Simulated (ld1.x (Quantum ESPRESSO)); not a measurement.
**Scattering properties, TM potential for actinium (Ac)**

- Element: actinium
- Generator: ld1.x (Quantum ESPRESSO) 7.5
- Type: norm-conserving Troullier–Martins (Kleinman–Bylander form)
- Functional: PW91
- Relativity: scalar-relativistic
- Frozen core: [Xe] 4f14 5d10
- Valence charge: 11
- Reference configuration: 5f0 6s2 6p6 6d1 7s0.5 7p0 (charge +1.5)
- Partial waves: 6s (bound): rc 2.70 bohr; 6p (bound): rc 2.15 bohr; 6d (bound): rc 4.20 bohr; 5f (bound, empty): rc 1.65 bohr
- Local potential: the f channel
- Core correction: none

Occupied shells without a wave of their own: 7s. They enter only through the test configuration that unscreens the potential.

The phase is arctan(r·u′/u) with u = r·R(r), unwrapped; energies in Ry, scanned from -6 to 5 Ry. A pole is an energy at which the radial function vanishes at the test radius. The pseudo phase is shifted by a multiple of π to meet the all-electron one at the reference energy, and phase errors are pseudo minus all-electron; the curves can meet again beyond the range given. Levels narrower than the energy grid can be missing from the lists of poles. Where the grid stepped over a known ghost or core level, its pole and its step of π were put in at the level’s energy. n/a: not evaluated, since a narrow level or a reset projector energy made the automatic matching unsafe.

| channel | radius (bohr) | reference energy (Ry) | poles, all-electron | poles, pseudo | unbroken range about the reference energy with phases within 0.05 rad | phase error 1 Ry above the reference energy (rad) |
| --- | --- | --- | --- | --- | --- | --- |
| s | 4.56 | -3.65 | -0.36, 2.67 | -0.50, 1.82, 4.85 | n/a | n/a |
| p | 4.56 | -2.14 | -2.13, 0.40, 3.71 | -2.13, 0.39, 3.60 | below 1.6 | -0.000 |
| d | 4.56 | -0.76 | -0.59, 1.69 | -1.51, -0.59, 1.73 | -1.5 to 0.3 | +0.038 |
| f | 4.56 | -0.65 | -0.62, 1.03, 3.74 | -0.62, 1.03, 3.79 | below 2.1 | +0.004 |

A Bessel basis up to 400 Ry misses an occupied level by 0.04 Ry, so cutoffs were not judged. Note: ghost states, extra bound levels that the all-electron valence spectrum of the same l lacks: p at -89.7 eV, d at -20.6 eV (other channels not judged).

Phases in the f channel:

```tsv
E (Ry)	all-electron	pseudo
-6.00	1.479	1.479
-5.48	1.474	1.474
-4.96	1.469	1.469
-4.44	1.463	1.463
-3.92	1.456	1.456
-3.40	1.446	1.446
-2.88	1.434	1.434
-2.36	1.418	1.418
-1.84	1.393	1.393
-1.32	1.351	1.351
-0.80	1.198	1.198
-0.28	-1.975	-1.975
0.24	-3.802	-3.796
0.76	-4.621	-4.620
1.28	-4.778	-4.776
1.80	-4.968	-4.960
2.32	-6.917	-6.806
2.84	-7.700	-7.691
3.36	-7.810	-7.805
3.88	-7.868	-7.863
4.40	-7.923	-7.916
4.92	-8.020	-8.000
```

Timing: the calculation behind this needed 10 s on one thread (processor not recorded).
